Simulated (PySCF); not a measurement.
In(H)2(F)(SH2) (FH4InS), SMILES S.[InH2][F] (of its parts, which are bonded in the computed structure), neutral, multiplicity 1. Atoms are numbered in the order given.

```xyz
7

In     0.2394     0.7046     0.0000
H      0.8075     1.0068     1.5990
H      0.8075     1.0068    -1.5990
F     -1.7242     0.3148     0.0000
S      0.2250    -2.2039     0.0000
H     -0.7130    -2.0547     0.9649
H     -0.7130    -2.0547    -0.9649
```
Charge 0, spin multiplicity 1.

The structure is a stationary point at B3LYP-D3(BJ)/def2-SVP. The geometry has at least one imaginary mode, so it is a saddle point at that level. The def2 effective core potentials stand for the cores of In; spin–orbit coupling is left out.

Calculation: M06-2X/def2-TZVPD (PySCF).

Mulliken values depend strongly on the basis, most of all with diffuse functions as here. ESP charges are fitted to the potential on shells at 1.4 to 2.0 van der Waals radii. Atomic charges (e):

| atom | Mulliken | ESP fit |
|---|---|---|
| In1 | 0.88 | 0.83 |
| H2 | -0.14 | -0.23 |
| H3 | -0.14 | -0.23 |
| F4 | -0.70 | -0.54 |
| S5 | -0.49 | -0.22 |
| H6 | 0.29 | 0.19 |
| H7 | 0.29 | 0.19 |
